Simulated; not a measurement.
Species: W67+. Configuration: [He] 2s2 2p3.

Calculated with a radial shooting solver on a logarithmic mesh with Libxc functionals: scalar-relativistic Kohn-Sham, PBE, spin-polarised, spherical densities, finite nucleus; open shells are filled with parallel spins first (spin-orbit coupling, left out, can overturn this in heavy ions); Fermi nuclear charge, rms radius 5.3658 fm.

Energy parts (eV):
| part | energy |
|---|---|
| total | -251812.78 |
| kinetic | 289819.34 |
| electron-nucleus | -550922.36 |
| Hartree | 12085.91 |
| exchange-correlation | -2795.66 |

Orbitals (lengths in bohr, moments of r in powers of bohr; r(max) is where P^2 peaks):
[
 {"orbital": "1s up", "occ.": "1", "eigenvalue (eV)": "-76584.33", "r(max)": "0.01145", "<1/r>": "87.17"},
 {"orbital": "1s down", "occ.": "1", "eigenvalue (eV)": "-76530.75", "r(max)": "0.01144", "<1/r>": "87.22"},
 {"orbital": "2s up", "occ.": "1", "eigenvalue (eV)": "-18328.66", "r(max)": "0.06448", "<1/r>": "21.06"},
 {"orbital": "2s down", "occ.": "1", "eigenvalue (eV)": "-18235.05", "r(max)": "0.06457", "<1/r>": "21.00"},
 {"orbital": "2p up", "occ.": "3", "eigenvalue (eV)": "-16948.68", "r(max)": "0.05250", "<1/r>": "19.06"},
 {"orbital": "2p down", "occ.": "0", "eigenvalue (eV)": "-16840.22", "r(max)": "0.05261", "<1/r>": "19.02"}
]

The highest occupied level is 2p up at -16948.7 eV. The density falls to 0.001 e/bohr^3 at r = 0.30 bohr. The electron density at the nucleus is 1.481e+06 e/bohr^3 (large components only). The spin density at the nucleus is -236.4 e/bohr^3 (1s -791.7, 2s 555.2). Spin moment in Bohr magnetons: 3.

Cost: the calculation behind this needed 0.09 s of wall time on one thread (processor not recorded).
